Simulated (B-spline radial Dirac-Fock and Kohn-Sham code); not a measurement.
# Form factor and incoherent scattering function of Re⁷⁰⁺

System: the Re⁷⁰⁺ ion in the configuration [He] 2s2 2p1.

The run's input, task.json:

```json
{"items": [{
  "Z": 75,
  "q": 70,
  "cfg": [[1, 0, 2], [2, 0, 2], [2, 1, 1]],
  "A": 187,
  "rrms": 5.3698,
  "do": ["scatter"],
  "s": [0.0, 0.06, 0.07, 0.09, 0.11, 0.14, 0.17, 0.21, 0.25, 0.31, 0.38, 0.47, 0.57, 0.7, 0.87, 1.06, 1.31, 1.6, 1.97, 2.42, 2.97, 3.65, 4.49],
  "pz": [0, 0.1, 0.14, 0.2, 0.27, 0.38, 0.53, 0.75, 1.0, 1.5, 2.0, 2.9, 4.0, 5.6, 7.8, 11.0, 15.0, 21.0, 30.0, 42.0, 58.0],
  "hv_scatter": [1000, 2000, 10000, 17479.3, 50000, 100000, 200000, 1000000]
}]}
```

Run with: `python xray_run.py task.json out`

Calculated with a radial atomic solver, using Dirac-Fock densities. f₀ is the Fourier transform of the spherical electron density, S the Waller-Hartree incoherent function, and s = sin θ/λ. The electron scattering factor follows from the Mott-Bethe formula f_e = 0.023934 Å⁻¹·(Z − f₀)/s².

```csv
s (Å⁻¹),f₀,S,f_e (Å)
0,5.000,0.000,–
0.06,5.000,0.001,465.387
0.07,4.999,0.001,341.918
0.09,4.999,0.002,206.840
0.11,4.998,0.003,138.464
0.14,4.997,0.004,85.482
0.17,4.996,0.007,57.975
0.21,4.994,0.010,37.994
0.25,4.991,0.014,26.809
0.31,4.987,0.022,17.437
0.38,4.980,0.033,11.606
0.47,4.970,0.050,7.588
0.57,4.956,0.073,5.160
0.7,4.934,0.110,3.422
0.87,4.898,0.168,2.217
1.06,4.850,0.246,1.494
1.31,4.774,0.367,0.979
1.6,4.669,0.531,0.658
1.97,4.513,0.768,0.435
2.42,4.295,1.082,0.289
2.97,4.000,1.476,0.193
3.65,3.617,1.940,0.128
4.49,3.154,2.428,0.085
```

f₀ starts at the number of electrons, 5. The sum of ⟨r²⟩ over the electrons is 0.01853 bohr². For an ion f_e diverges as s goes to zero, because of the net charge.
